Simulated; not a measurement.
Results of a calculation; reference values are marked as such.
Effect of the nuclear size on the californium ion Cf+, [Rn] 5f10 7s1. Code: a radial shooting solver on a logarithmic mesh with Libxc functionals. Model: Dirac Kohn-Sham, PBE, spin-unpolarised, spherical densities, finite nucleus; open shells fill j = l - 1/2 first; Fermi nuclear charge, rms radius 5.84 fm. The rms radius is varied about that value; shifts are against it.

rms radius (fm) = 5.0546: total energy shift (eV) -166; density at nucleus (e/bohr^3) 1.131e+07; 1s1/2 shift (meV) -62800; 2s1/2 shift (meV) -11300; 5p1/2 shift (meV) -16.0; 6s1/2 shift (meV) -38.5; 6p1/2 shift (meV) -1.36; 7s1/2 shift (meV) -3.40; 7p1/2 (empty) shift (meV) 0.474
rms radius (fm) = 5.4286: total energy shift (eV) -88.1; density at nucleus (e/bohr^3) 1.079e+07; 1s1/2 shift (meV) -33400; 2s1/2 shift (meV) -6020; 5p1/2 shift (meV) -8.54; 6s1/2 shift (meV) -20.5; 6p1/2 shift (meV) -0.725; 7s1/2 shift (meV) -1.81; 7p1/2 (empty) shift (meV) 0.252
rms radius (fm) = 5.8435: total energy shift (eV) 0; density at nucleus (e/bohr^3) 1.028e+07; 1s1/2 shift (meV) 0.000; 2s1/2 shift (meV) 0.000; 5p1/2 shift (meV) 0.000; 6s1/2 shift (meV) 0.000; 6p1/2 shift (meV) 0.000; 7s1/2 shift (meV) 0.000; 7p1/2 (empty) shift (meV) 0.000
rms radius (fm) = 6.2759: total energy shift (eV) 94.2; density at nucleus (e/bohr^3) 9.804e+06; 1s1/2 shift (meV) 35700; 2s1/2 shift (meV) 6430; 5p1/2 shift (meV) 9.16; 6s1/2 shift (meV) 21.9; 6p1/2 shift (meV) 0.782; 7s1/2 shift (meV) 1.93; 7p1/2 (empty) shift (meV) -0.269
rms radius (fm) = 7.2635: total energy shift (eV) 318; density at nucleus (e/bohr^3) 8.9e+06; 1s1/2 shift (meV) 120000; 2s1/2 shift (meV) 21700; 5p1/2 shift (meV) 31.0; 6s1/2 shift (meV) 73.7; 6p1/2 shift (meV) 2.66; 7s1/2 shift (meV) 6.50; 7p1/2 (empty) shift (meV) -0.905

Slopes of the eigenvalues against <r^2> in GHz/fm^2, as finite differences over the two radii next to the reference (eigenvalue slopes, not the field-shift constants of lines): 1s1/2 1690000, 2s1/2 304000, 5p1/2 431, 6s1/2 1030, 6p1/2 36.7, 7s1/2 91.1, 7p1/2 (empty) -12.7.

Run times: 5 timed runs behind this took 0.3 to 0.32 s of wall time each (median 0.31 s), on one thread (processor not recorded).
